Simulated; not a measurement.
The numbers below are computed, except where a source is named.
Q: Species: Lr88+. Configuration: [Ne] 3s2 3p3. Level of theory: scalar-relativistic Kohn-Sham, r2SCAN, spin-unpolarised, spherical densities, finite nucleus; meta-GGA in the generalised Kohn-Sham scheme; Fermi nuclear charge, rms radius 5.95 fm (estimated from 0.836 A^(1/3) + 0.57 fm) (a radial shooting solver on a logarithmic mesh with Libxc functionals). Some entries of the table are withheld. Estimate them.

orbital,occ.,eigenvalue (Ry),<r> (bohr),<r^2> (bohr^2)
1s,2,-11971.96,0.01142,0.0001867
2s,2,(1),(2),0.002696
2p,6,-2391.293,0.04575,0.002567
3s,2,-1135.958,0.1172,0.01573
3p,3,-1004.456,0.1213,0.01705
3d,0,-927.7887,0.1089,0.01367
4s,0,(3),0.2216,(4)

A: 
(1) 2s eigenvalue (Ry): -2851.724
(2) 2s <r> (bohr): 0.04748
(3) 4s eigenvalue (Ry): -594.6009
(4) 4s <r^2> (bohr^2): 0.05545

Time and hardware: the calculation behind this took 0.05 s on one thread (processor not recorded).
